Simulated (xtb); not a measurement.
HSZn (SMILES [SH][Zn]), doublet, geometry from GFN2-xTB (such geometries of metal compounds can be far from the true shape) (the spin is typed, not shown lowest).

The xtb input:
```
$ xtb mol.xyz --gfn 2 --uhf 1 --alpb acetonitrile --json

# file mol.xyz
3

Zn    -0.40899229    -0.71588306    -0.30339505
S      0.67274253     1.30222879     0.48903689
H      1.50588835     0.64083112     1.27726104
```

Problem. Estimate the dipole moment that GFN2-xTB with ALPB(acetonitrile) in xtb returns for this input.

Solution. 3.24 D

Problem. Give the total energy at the level GFN2-xTB with ALPB(acetonitrile).

Solution. -4.3029 Eh

Problem. What is the computed partial charges in atom order (GFN2-xTB with ALPB(acetonitrile))?

Solution. Zn1 0.28, S2 -0.47, H3 0.20
